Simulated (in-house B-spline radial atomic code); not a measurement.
Whole-atom quantities along the 42-electron series, configuration 1s2 2s2 2p6 3s2 3p6 3d10 4s2 4p6 4d3/2(4) 4d5/2(2). Breit and QED terms are first order and not part of the total energy; the density at the nucleus is averaged over the nuclear charge. Computed with a B-spline radial code for spherical atoms: Dirac-Hartree-Fock, jj configuration that fills j = l - 1/2 first, finite nuclei.

For ions that NIST doesn't list, the configuration is carried over from the isoelectronic series.

```tsv
ion	Z	E/Z² (Eh)	Σ<r²> (bohr²)	n(0)/Z³ (bohr⁻³)	Lamb diamagnetic shielding (ppm)	repulsion over attraction	Breit energy (eV)	vacuum polarisation (eV)
Rg69+	111	-3.4125	1.1469	19.389	17544.4	0.060814	1949.13	-737.4
Cn70+	112	?	?	?	?	?	?	?
Fl72+	114	-3.4702	1.0618	23.24	18650.7	0.058065	2166.53	-902.19
Mc73+	115	-3.4903	1.0352	24.788	19046.4	0.057149	2244.33	-966.22
Lv74+	116	-3.5108	1.0094	26.376	19455.2	0.056239	2324.89	-1034.7
Ts75+	117	?	?	?	?	?	?	?
Og76+	118	-3.5534	0.9603	30.055	20321.6	0.054416	2495.34	-1189.22
```

Problem. Fill in the row of Cn70+.

Solution. E/Z² (Eh): -3.4313; Σ<r²> (bohr²): 1.1176; n(0)/Z³ (bohr⁻³): 20.575; Lamb diamagnetic shielding (ppm): 17901; repulsion over attraction: 0.059895; Breit energy (eV): 2019.09; vacuum polarisation (eV): -788.32.

Problem. Fill in the row of Ts75+.

Solution. E/Z² (Eh): -3.5319; Σ<r²> (bohr²): 0.98448; n(0)/Z³ (bohr⁻³): 28.145; Lamb diamagnetic shielding (ppm): 19880.2; repulsion over attraction: 0.055327; Breit energy (eV): 2408.53; vacuum polarisation (eV): -1108.99.

Problem. With what power of Z does the column «vacuum polarisation (eV)» change over this range?

Solution. A fit of the logarithm of its size against log Z from Z = 111 to 118 has slope 7.81.

Cost: 7 timed runs behind this took 0.35 to 0.58 s of wall time each (median 0.53 s), on one thread (processor not recorded).
